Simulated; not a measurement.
Compare A (`BCC(C)=S`) with its isomer B (`B/C=C(\C)S`).

Program: an electronic-structure code. Geometries: PBE0-D4/def2-TZVP. ΔE: electronic, gas phase. CCSD(T)/CBS is the MP2 limit (def2-TZVPP, def2-QZVPP) plus CCSD(T) − MP2 in def2-TZVPP, frozen cores. Functionals use def2-TZVPP. B3LYP here is the variant with VWN-RPA as its local correlation; programs differ in this. One conformer a species, not always the lowest.

(1) Which isomer does CCSD(T)/CBS put lower? Give the gap. (Best estimate.)

(2) Give E(B) − E(A) in kcal/mol with B2PLYP, MP2/def2-TZVPP, PBE0-D4, r2SCAN-D4, PBE-D4, B3LYP-D4, B3LYP. (Estimate.)

Largest T1 diagnostic: 0.015.

## Answers

(1) Computed: B, by 3.5 kcal/mol.

(2) The program gave: B2PLYP -4.4, MP2/def2-TZVPP -3.6, PBE0-D4 -5.1, r2SCAN-D4 -5.6, PBE-D4 -6.1, B3LYP-D4 -5.5, B3LYP -5.4. None reverses the order clearly.

From PBE to PBE0 (25 % exact exchange), in def2-TZVPP and without D4, E(B) − E(A) moves by +1.0 kcal/mol.

Wall times of runs on species here (12 atoms): PBE-D4/def2-TZVPP single point (2 runs), 3.1 to 4.3 s each; PBE0-D4/def2-TZVP vibrational analysis, 5 min. They ran on 4 threads of Arm Neoverse V1 (where recorded). Some hosts were shared, and the program was a development build.
